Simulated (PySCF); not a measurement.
**TDDFT excited states: C4H16In2N2**

Compound: (H2In-mu-NMe2)2, C4H16In2N2.
Bonds: In1–N4, In1–N10, N4–C5, N4–C6, N4–In7, In7–N10, N10–C11, N10–C12. Hydrogens: H2, H3 on In1; H13, H14, H15 on C5; H16, H17, H18 on C6; H8, H9 on In7; H19, H20, H21 on C11; H22, H23, H24 on C12.

Level of theory: TDDFT PBE0/def2-SVPD, vertical, gas phase, core orbitals frozen in the response, def2 core potentials past Kr (PySCF 2.14.0, density-fitted response routines). The structure is a single PBE0-D3(BJ)/def2-SVP conformer in the gas phase; no vibrational or solvent corrections. Spin–orbit coupling is left out.

Q: Predict the UV-vis stick spectrum at this level.

A: 

```csv
state,E (eV),λ (nm),ν̃ (cm⁻¹),f,|μ| (D),"main configurations (H = HOMO, L = LUMO)"
S1,5.24,236.7,42250,0.0000,0.00,H→L (97%)
S2,5.50,225.2,44400,0.015,0.86,H-1→L (97%)
S3,6.05,204.9,48800,0.018,0.90,"H→L+2 (71%), H→L+1 (26%)"
S4,6.16,201.2,49710,0.299,3.57,"H→L+1 (72%), H→L+2 (24%)"
S5,6.19,200.2,49940,0.0003,0.10,H-1→L+2 (92%)
S6,6.29,197.3,50700,0.0001,0.04,H-1→L+1 (94%)
S7,6.32,196.2,50970,0.169,2.66,H→L+3 (93%)
S8,6.36,194.9,51300,0.0000,0.01,H-2→L (93%)
S9,6.42,193.3,51740,0.0000,0.01,H-3→L (92%)
S10,6.45,192.1,52060,0.0000,0.03,"H-1→L+3 (85%), H→L+4 (10%)"
```

Triplets (Tamm–Dancoff): T1 5.06 eV, H→L (92%); T2 5.19 eV, H-1→L (87%); T3 5.80 eV, H→L+2 (71%), H→L+5 (10%), H→L+1 (9%); T4 5.90 eV, H→L+3 (81%).

The lowest singlet lies at 5.24 eV (237 nm, ultraviolet) and is dark (f under 0.0005); its leading configuration is HOMO→LUMO (97%). The strongest level in the table is S4 at 6.16 eV (201 nm, f = 0.299). Löwdin shares by element: HOMO nitrogen 45%, indium 18% (atoms not listed hold the other 37%); LUMO indium 43%, nitrogen 10% (atoms not listed hold the other 46%). Of the 10 states listed, 4 reach f = 0.01 and 6 stay under 0.0005. Orbital energies (eV): HOMO-3 -7.98, HOMO-2 -7.92, HOMO-1 -7.07, HOMO -6.87, LUMO -0.46, LUMO+1 0.13, LUMO+2 0.26. Weighted by f, the mean energy of these states is 6.19 eV. Singlets were solved by full linear response, triplets in the Tamm–Dancoff approximation.

Hardware: an Arm Neoverse V1 with one thread, shared host with 32 logical CPUs at a one-minute load of 11. Cost: 2.6 min of wall time (grids of density and orbitals included), 1.5 GiB resident at most.
